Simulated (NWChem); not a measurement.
Species: CH5AlCl2O; SMILES of its parts CO.[Cl][AlH][Cl]

```xyz
10

Al    -0.2132     0.2376     0.5961
H     -0.4605     0.1468     2.1481
Cl     0.4259     2.1032    -0.2493
Cl    -1.4522    -0.9456    -0.6752
C      1.7741    -1.9544    -0.0945
O      1.5294    -0.5871     0.2475
H      1.3311    -2.1967    -1.0705
H      1.3001    -2.5680     0.6805
H      2.8563    -2.1403    -0.0919
H      2.0164     0.0337    -0.3186
```
Atoms are numbered in this order, from 1.

Results from NWChem. Pople sets run with spherical d functions. Coordinates come from a PBE0/def2-SVP optimisation. Vzz is the largest principal value of the second derivative of the potential at the nucleus (NWChem prints the opposite sign); η is the asymmetry. Non-relativistic.

| level | Vzz Al1 (a.u.) | η Al1 | Vzz Cl3 (a.u.) | η Cl3 | Vzz Cl4 (a.u.) | η Cl4 | Vzz O6 (a.u.) | η O6 | relative time |
|---|---|---|---|---|---|---|---|---|---|
| CAM-B3LYP/6-31G* | -0.508 | 0.94 | 1.171 | 0.25 | 1.204 | 0.15 | -1.697 | 0.68 | 3 |
| PBE0/def2-SVP | -0.541 | 1.00 | 1.150 | 0.24 | 1.175 | 0.12 | -1.750 | 0.69 | 1 |
| PBE0/cc-pVTZ | 0.586 | 0.96 | 1.122 | 0.27 | 1.155 | 0.17 | -1.749 | 0.70 | 7 |

Times are rough ratios from one shared machine.
